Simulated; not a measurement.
Species: U15+. Configuration: [Xe] 4f14 5d9. Method: scalar-relativistic Kohn-Sham, PBE, spin-polarised, spherical densities, finite nucleus; open shells are filled with parallel spins first (spin-orbit coupling, left out, can overturn this in heavy ions); Fermi nuclear charge, rms radius 5.8571 fm; computed with a radial shooting solver on a logarithmic mesh with Libxc functionals.

Unscreened Slater integrals over Kohn-Sham orbitals (cm^-1). They are taken over the spin-up orbitals.

integral,value
"F0(5d,5d)",236740
"F2(5d,5d)",126650
"F4(5d,5d)",87018
"F0(5d,5p)",250650
"F2(5d,5p)",132580
"G1(5d,5p)",165850
"G3(5d,5p)",105300
"F0(5d,5s)",260830
"G2(5d,5s)",117860
"F0(5p,5p)",268330
"F2(5p,5p)",145350
"F0(5p,5s)",281790
"G1(5p,5s)",187560
"F0(5s,5s)",298570

Derived for the open shells (J is the average intra-shell exchange parameter used in DFT+U). 5d: Racah B = F2/49 - 5 F4/441 = 1598 cm^-1, C = 35 F4/441 = 6906 cm^-1, C/B = 4.32, F4/F2 = 0.687, J = (F2 + F4)/14 = 15260 cm^-1.

Timing: the calculation behind this took 0.29 s on one thread (processor not recorded).
